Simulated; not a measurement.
Results of a calculation; reference values are marked as such.
Q: Fr42+, configuration [Kr] 4d9. Level of theory: scalar-relativistic Kohn-Sham, PBE, spin-polarised, spherical densities, finite nucleus; open shells are filled with parallel spins first (spin-orbit coupling, left out, can overturn this in heavy ions); Fermi nuclear charge, rms radius 5.6951 fm (a radial shooting solver on a logarithmic mesh with Libxc functionals). Some entries of the table are withheld. Estimate them.

orbital,occ.,eigenvalue (hartree),<r> (bohr)
1s up,1,-3791.183,0.01480
1s down,1,-3791.182,0.01480
2s up,1,-749.5062,0.06223
2s down,1,-749.4590,0.06223
2p up,3,-644.4001,0.05720
2p down,3,-644.3603,0.05719
3s up,1,-235.5492,0.1595
3s down,1,-235.5267,0.1595
3p up,3,-205.8015,0.1621
3p down,3,-205.7764,0.1621
3d up,5,-178.0983,0.1469
3d down,5,-178.0594,0.1469
4s up,1,-101.3966,0.3281
4s down,1,-101.2943,0.3281
4p up,3,(1),(2)
4p down,3,(3),(4)
4d up,5,-79.88927,0.3442
4d down,4,-79.78880,0.3443
5s up,0,-55.65691,0.5788
5s down,0,-55.61244,0.5791
5p up,0,-51.05411,0.6083
5p down,0,-51.01340,0.6086

A: 
(1) 4p up eigenvalue (hartree): -90.76116
(2) 4p up <r> (bohr): 0.3435
(3) 4p down eigenvalue (hartree): -90.66124
(4) 4p down <r> (bohr): 0.3436

Timing: the calculation behind this took 0.2 s (wall time) on one thread (processor not recorded).
